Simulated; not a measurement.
A nudged elastic band was laid between two geometries of C$_{2}$H$_{5}$FOSi$_{2}$ (11 atoms, charge 0, multiplicity 1).

Computed with RKS PBE-D4/cc-pVDZ.

| Property | Result |
| --- | --- |
| movable images | 5 |
| climbing image | yes |
| spring | 5.0 eV/Å² |
| optimiser | quadratic models (default) |
| start path | through a guess of the saddle point |
| force threshold | 0.05 eV/Å |
| iteration limit | 60 |
| end points | relaxed |

Image 0:

```xyz
11
Properties=species:S:1:pos:R:3
O 0.171 -1.975 -1.207
C 0.276 -0.651 -1.420
C 0.130 0.362 -0.505
Si -0.266 0.041 1.308
Si 0.348 2.105 -1.174
F 0.076 2.914 0.296
H -0.036 -2.097 -0.247
H 0.508 -0.464 -2.486
H -0.379 -1.466 1.526
H 0.825 0.534 2.219
H -1.587 0.641 1.711
```

Image 6:

```xyz
11
Properties=species:S:1:pos:R:3
O 0.614 -1.992 -1.512
C 0.189 -0.713 -1.467
C -0.017 0.022 -0.345
Si 0.128 -0.133 1.559
Si -0.624 1.633 0.311
F 0.293 3.005 0.055
H 0.741 -2.275 -0.576
H 0.031 -0.329 -2.490
H -0.763 -1.131 2.264
H 1.534 -0.184 2.106
H -2.061 2.040 0.115
```

**Question.** What changes between the two ends?

**Answer.** Bonds broken: Si4–H11. Bonds formed: Si4–Si5, Si5–H11.

**Question.** What energy profile does the band end with?

**Answer.** The run converged. The highest image is number 4 of 0 to 6, 122.0 kJ/mol above the first end and 91.5 kJ/mol above the last; the last end lies 30.5 kJ/mol above the first. A vibrational analysis at the climbing image gives one clearly imaginary mode, 518i cm⁻¹: a first-order saddle point. The orbitals stay closed-shell, which can raise the energy where a bond breaks towards radicals; this wasn't checked here.

| image | path coordinate (Å) | energy (kJ/mol) | Si4–H11 (Å) | Si4–Si5 (Å) | Si5–H11 (Å) |
| --- | --- | --- | --- | --- | --- |
| 0 | 0.00 | 0.0 | 1.50 | 3.29 | 3.77 |
| 1 | 0.96 | 6.3 | 1.50 | 3.27 | 3.48 |
| 2 | 1.92 | 34.2 | 1.51 | 3.09 | 2.87 |
| 3 | 2.88 | 62.4 | 1.78 | 2.66 | 1.76 |
| 4 | 3.83 | 122.0 | 2.74 | 2.59 | 1.51 |
| 5 | 4.44 | 52.7 | 3.09 | 2.28 | 1.48 |
| 6 | 5.05 | 30.5 | 3.41 | 2.29 | 1.51 |

**Question.** What is the geometry of the highest image?

**Answer.** 
```xyz
11
Properties=species:S:1:pos:R:3
O 0.719 -1.974 -1.534
C 0.249 -0.716 -1.479
C -0.027 -0.035 -0.337
Si -0.039 -0.148 1.493
Si -0.699 1.711 -0.181
F 0.449 2.921 -0.021
H 0.815 -2.271 -0.598
H 0.119 -0.298 -2.492
H -1.042 -1.072 2.128
H 1.294 -0.050 2.180
H -1.772 1.875 0.863
```

**Question.** What are the harmonic wavenumbers there?

**Answer.** 518i, 66, 131, 143, 212, 272, 279, 370, 384, 437, 616, 627, 664, 744, 754, 837, 876, 930, 1162, 1271, 1341, 1632, 2132, 2141, 2169, 3100, 3517 cm⁻¹.

Run time: 8.7 min on 2 threads of Arm Neoverse N1, on a shared host, peak memory 0.18 GiB.
